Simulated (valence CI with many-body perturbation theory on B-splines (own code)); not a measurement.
# E1 transitions of Cm65+

Calculated by relativistic CI+MBPT: three valence electrons over a frozen Dirac-Fock core [Ar] 3d10, a basis of 11 s, 11 p, 9 d, 7 f, 5 g, 2 h, 1 i functions for each j, with the one-electron correlation potential Σ1 (screened to all orders), the two-electron term Σ2, the three-electron term Σ3, Breit, model QED; selected single and double excitations, second order for the rest (own B-spline code, finite nucleus).

No measured spectrum was set against this ion. As an estimate, large intervals hold to a few tenths of a per cent, small ones and those within an open d or f shell to about a per cent.

Lines 51 to 100 of 281 in falling wavelength, among levels below 1477.3 eV, chosen from the strongest by gf and those to the six lowest levels. Wavelengths and rates use the calculated energies. Electric multipoles are in the length gauge, E1 and E2 with the static RPA response of the core. Weak lines are less certain than strong ones. Lines between different terms over intervals too small for the method are left out, as are lines whose strength nearly cancels. The highest levels of a list are the least certain.

Levels are named by their leading jj configuration (3d3/2^4 stands for four electrons in 3d with j = 3/2), which in mixed levels can hold well under half, so a name can repeat and another be missing. Letters in brackets count levels of one name in rising energy.

```csv
λ vac (nm),Upper,Lower,A (s⁻¹),S (a.u.) with core polarisation,S without
7.076,(4p1/2 4p3/2 4d5/2) J=5/2 [b],(4s 4p3/2 4d5/2) J=7/2 [a],5.26e+10,5.52e-02,5.81e-02
7.069,(4p1/2 4p3/2^2) J=3/2,(4s 4p3/2^2) J=5/2,9.31e+10,6.49e-02,6.83e-02
7.069,(4p1/2 4p3/2 4d5/2) J=7/2 [b],(4s 4p3/2 4d5/2) J=7/2 [a],3.22e+10,4.50e-02,4.73e-02
7.054,(4p1/2^2 4p3/2) J=3/2,(4s 4p1/2 4p3/2) J=5/2,1.26e+11,8.74e-02,9.20e-02
6.997,(4p1/2 4p3/2^2) J=5/2,(4s 4p3/2^2) J=5/2,5.84e+10,5.93e-02,6.24e-02
6.919,(4p1/2 4p3/2 4d5/2) J=9/2,(4s 4p3/2 4d5/2) J=9/2,5.62e+10,9.19e-02,9.67e-02
6.902,(4p1/2 4p3/2 4d3/2) J=5/2 [b],(4s 4p3/2 4d3/2) J=7/2,9.68e+10,9.43e-02,9.92e-02
6.753,(4p1/2 4p3/2 4d3/2) J=3/2 [b],(4s 4p3/2 4d3/2) J=5/2 [a],6.16e+10,3.75e-02,3.94e-02
6.747,(4p1/2^2 4d3/2) J=3/2,(4s 4p1/2 4d3/2) J=3/2 [a],3.64e+10,2.21e-02,2.32e-02
6.574,(4p1/2^2 4p3/2) J=3/2,(4s 4p1/2 4p3/2) J=3/2 [a],3.27e+10,1.84e-02,1.93e-02
6.136,(4s 4p1/2 4d3/2) J=3/2 [a],(4s 4p1/2 4p3/2) J=3/2 [b],3.81e+10,1.74e-02,1.82e-02
5.786,(4s 4p1/2 4d3/2) J=5/2,(4s 4p1/2 4p3/2) J=3/2 [b],9.30e+09,5.33e-03,5.60e-03
5.740,(4p1/2 4p3/2 4d3/2) J=5/2 [a],(4p1/2 4p3/2^2) J=5/2,5.45e+10,3.05e-02,3.20e-02
5.667,(4s 4p1/2 4d3/2) J=3/2 [a],(4s 4p1/2 4p3/2) J=5/2,1.28e+10,4.60e-03,4.82e-03
5.467,(4p1/2^2 4d3/2) J=3/2,(4p1/2^2 4p3/2) J=3/2,7.33e+10,2.36e-02,2.47e-02
5.367,(4s 4p1/2 4d3/2) J=5/2,(4s 4p1/2 4p3/2) J=5/2,5.03e+10,2.30e-02,2.41e-02
5.352,(4s 4p1/2 4d3/2) J=3/2 [a],(4s 4p1/2 4p3/2) J=3/2 [a],1.34e+10,4.06e-03,4.24e-03
5.318,(4s 4p1/2 4d3/2) J=1/2,(4s 4p1/2 4p3/2) J=3/2 [b],4.71e+09,6.99e-04,7.25e-04
5.238,(4s 4p1/2 4d3/2) J=3/2 [b],(4s 4p1/2 4p3/2) J=3/2 [b],1.18e+10,3.34e-03,3.49e-03
5.187,(4s^2 4p3/2) J=3/2,(4s 4p1/2^2) J=1/2,4.87e+08,1.34e-04,1.41e-04
5.084,(4s 4p1/2 4d3/2) J=5/2,(4s 4p1/2 4p3/2) J=3/2 [a],1.56e+09,6.08e-04,6.32e-04
5.082,(4s^2 4d3/2) J=3/2,(4s^2 4p3/2) J=3/2,2.63e+10,6.82e-03,7.10e-03
4.892,(4s 4p1/2 4d3/2) J=3/2 [b],(4s 4p1/2 4p3/2) J=5/2,1.05e+09,2.43e-04,2.49e-04
4.720,(4s 4p1/2 4d3/2) J=1/2,(4s 4p1/2 4p3/2) J=3/2 [a],1.50e+10,1.56e-03,1.63e-03
4.656,(4s 4p1/2 4d3/2) J=3/2 [b],(4s 4p1/2 4p3/2) J=3/2 [a],3.19e+10,6.35e-03,6.62e-03
4.592,(4s 4p1/2 4f7/2) J=5/2,(4s 4p1/2 4d5/2) J=3/2,4.58e+11,1.31e-01,1.37e-01
4.589,(4s 4p1/2 4f7/2) J=7/2 [b],(4s 4p1/2 4d5/2) J=5/2 [b],3.63e+11,1.39e-01,1.44e-01
4.553,(4s 4p1/2 4f7/2) J=5/2,(4s 4p1/2 4d5/2) J=5/2 [b],7.82e+10,2.18e-02,2.28e-02
4.533,(4s^2 4f7/2) J=7/2,(4s^2 4d5/2) J=5/2,4.67e+11,1.72e-01,1.79e-01
4.521,(4p1/2^2 4f7/2) J=7/2,(4p1/2^2 4d5/2) J=5/2,3.49e+11,1.28e-01,1.32e-01
4.516,(4s 4p1/2 4f7/2) J=7/2 [a],(4s 4p1/2 4d5/2) J=5/2 [a],4.21e+11,1.53e-01,1.59e-01
4.505,(4s 4p1/2 4f7/2) J=9/2,(4s 4p1/2 4d5/2) J=7/2,3.47e+11,1.57e-01,1.63e-01
4.448,(4s 4p1/2 4f7/2) J=7/2 [b],(4s 4p1/2 4d5/2) J=7/2,6.05e+10,2.10e-02,2.20e-02
4.217,(4s 4p1/2 4d5/2) J=5/2 [a],(4s 4p1/2 4p3/2) J=3/2 [b],1.14e+10,2.53e-03,2.63e-03
4.160,(4s 4p3/2 4d5/2) J=3/2 [a],(4s 4p3/2^2) J=3/2,3.50e+11,4.97e-02,5.19e-02
4.098,(4s 4p3/2 4d5/2) J=3/2 [a],(4s 4p3/2^2) J=1/2,1.11e+11,1.51e-02,1.57e-02
4.016,(4p1/2 4p3/2 4d5/2) J=5/2 [a],(4p1/2 4p3/2^2) J=5/2,2.74e+11,5.26e-02,5.49e-02
4.001,(4p1/2 4p3/2 4d5/2) J=3/2 [a],(4p1/2 4p3/2^2) J=3/2,4.89e+11,6.18e-02,6.45e-02
3.990,(4s 4p1/2 4d5/2) J=5/2 [a],(4s 4p1/2 4p3/2) J=5/2,3.23e+10,6.08e-03,6.36e-03
3.975,(4s 4d3/2^2) J=5/2,(4p1/2 4p3/2^2) J=5/2,1.90e+11,3.53e-02,3.69e-02
3.972,(4s 4p1/2 4d5/2) J=3/2,(4s 4p1/2 4p3/2) J=1/2,7.29e+11,9.02e-02,9.42e-02
3.969,(4s 4p1/2 4d5/2) J=5/2 [b],(4s 4p1/2 4p3/2) J=3/2 [b],6.92e+11,1.28e-01,1.34e-01
3.940,(4s 4p1/2 4d5/2) J=3/2,(4s 4p1/2 4p3/2) J=3/2 [b],2.20e+11,2.66e-02,2.78e-02
3.916,(4p1/2^2 4d5/2) J=5/2,(4p1/2^2 4p3/2) J=3/2,7.70e+11,1.37e-01,1.43e-01
3.909,(4p1/2 4p3/2 4d5/2) J=3/2 [b],(4p1/2 4p3/2^2) J=1/2,8.13e+11,9.59e-02,1.00e-01
3.903,(4p1/2 4p3/2 4d5/2) J=1/2,(4p1/2 4p3/2^2) J=1/2,1.07e+12,6.30e-02,6.58e-02
3.901,(4s 4p3/2 4d5/2) J=5/2 [a],(4s 4p3/2^2) J=5/2,7.45e+11,1.31e-01,1.37e-01
3.890,(4s 4p3/2 4d5/2) J=1/2,(4s 4p3/2^2) J=1/2,1.16e+12,6.75e-02,7.05e-02
3.876,(4s 4p3/2 4d5/2) J=3/2 [b],(4s 4p3/2^2) J=3/2,1.56e+11,1.79e-02,1.87e-02
3.868,(4s 4p1/2 4d5/2) J=7/2,(4s 4p1/2 4p3/2) J=5/2,8.11e+11,1.85e-01,1.93e-01
```

Run time: the run behind this needed 1.9 min on one thread of AMD EPYC 7B13 (Zen 3). The host was shared, so the time is rough.
